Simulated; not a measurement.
Isolated molecules relaxed with PBE0-D4/def2-TZVP; ΔE leaves out vibrations. CCSD(T)/CBS adds triple-zeta CCSD(T) − MP2 to the extrapolated MP2 energy (def2 sets, frozen cores). Functionals use def2-TZVPP. One conformer a species, not always the lowest. Close contacts that the SMILES don't draw, and that count in the energies: S···B 2.35 Å in `CB(C)CS`.

Reaction (substitution at a C–B bond): `CB(C)CS` + `O[SiH2]O` → `O[SiH2]OCS` + `CBC`

```tsv
species	B2PLYP energy (Eh)
`CB(C)CS`	-542.58497
`O[SiH2]O`	-442.30674
`O[SiH2]OCS`	-879.65727
`CBC`	-105.20005
```

Task: Work out ΔE.

Result: ΔE = (-879.65727) + (-105.20005) − (-542.58497) − (-442.30674) = 0.03439 Eh = +21.6 kcal/mol. CCSD(T)/CBS gives +23.6 kcal/mol.

Largest T1 diagnostic among the species: 0.012.

In def2-TZVPP, CCSD(T) changes the Hartree–Fock value by +6.7 kcal/mol (the triples alone add +0.8 kcal/mol) and MP2 changes it by +9.1 kcal/mol.

Wall-clock times of runs on species here: CCSD(T)/def2-TZVPP single point (4 runs), 11 s to 3.3 min each. They ran on 2 to 4 threads of Arm Neoverse V1 or Arm Neoverse V2 (where recorded). Some shared hosts; development build.
